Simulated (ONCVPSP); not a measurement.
## Scattering properties, ONCV potential for praseodymium

praseodymium, optimised norm-conserving Vanderbilt (ONCV), made with ONCVPSP 4.0.1 (LDA (Perdew-Wang 92), scalar-relativistic). Core [Kr] 4d10, reference 4f3 5s2 5p6 (charge +2). Waves: 5s: rc 1.75 bohr, ncon 4, nbas 7, qcut 3.5 1/bohr, 2 projectors, debl 3.1 Ha; 5p: rc 2.25 bohr, ncon 4, nbas 7, qcut 7.1 1/bohr, 1 projector; d scattering state at 0.42 Ha: rc 2.45 bohr, ncon 4, nbas 7, qcut 4.1 1/bohr, 3 projectors, debl 0.3 Ha; 4f: rc 1.45 bohr, ncon 4, nbas 9, qcut 14.2 1/bohr, 2 projectors, debl 1.8 Ha. Local part: polynomial inside 1.40 bohr (lpopt 2, dvloc0 4 Ha). Core correction: Teter function, fcfact 3.75, rcfact 1.15.

In the d channel the program set the typed energies aside and used 0.050, 0.350, 0.650 Ha.

The phase is arctan(r·R′/R) of the radial function R(r), unwrapped; energies in Ha, scanned from -3 to 5 Ha. A pole is an energy at which the radial function vanishes at the test radius. The pseudo phase is shifted by a multiple of π to meet the all-electron one at the reference energy, and phase errors are pseudo minus all-electron; the curves can meet again beyond the range given. Levels narrower than the energy grid can be missing from the lists of poles.

```json
{"channel": "s", "radius (bohr)": "1.77", "reference energy (Ha)": "-1.91", "poles, all-electron": "-0.45", "poles, pseudo": "-0.45", "unbroken range about the reference energy with phases within 0.05 rad": "the whole range", "phase error 1 Ha above the reference energy (rad)": "-0.000"}
{"channel": "p", "radius (bohr)": "2.28", "reference energy (Ha)": "-1.26", "poles, all-electron": "-0.68, 4.58", "poles, pseudo": "-0.69, 3.31", "unbroken range about the reference energy with phases within 0.05 rad": "below 0.4", "phase error 1 Ha above the reference energy (rad)": "-0.009"}
{"channel": "d", "radius (bohr)": "2.49", "reference energy (Ha)": "0.05", "poles, all-electron": "0.37, 4.68", "poles, pseudo": "0.37, 4.63", "unbroken range about the reference energy with phases within 0.05 rad": "the whole range", "phase error 1 Ha above the reference energy (rad)": "+0.000"}
{"channel": "f", "radius (bohr)": "1.47", "reference energy (Ha)": "-0.52", "poles, all-electron": "0.17", "poles, pseudo": "0.17", "unbroken range about the reference energy with phases within 0.05 rad": "the whole range", "phase error 1 Ha above the reference energy (rad)": "+0.000"}
```

Phases in the f channel:

```
E (Ha)  all-electron  pseudo
 -2.98         1.149   1.150
 -2.54         1.082   1.083
 -2.10         0.973   0.974
 -1.66         0.763   0.764
 -1.22         0.247   0.248
 -0.78        -0.728  -0.728
 -0.34        -1.300  -1.300
  0.10        -1.546  -1.545
  0.54        -1.694  -1.694
  0.98        -1.818  -1.818
  1.42        -1.954  -1.954
  1.86        -2.143  -2.142
  2.30        -2.457  -2.454
  2.74        -2.999  -2.987
  3.18        -3.623  -3.604
  3.62        -4.026  -4.008
  4.06        -4.246  -4.230
  4.50        -4.376  -4.362
  4.94        -4.461  -4.447
```

The ONCVPSP run behind this took 6.1 s of wall time on one thread (processor not recorded).
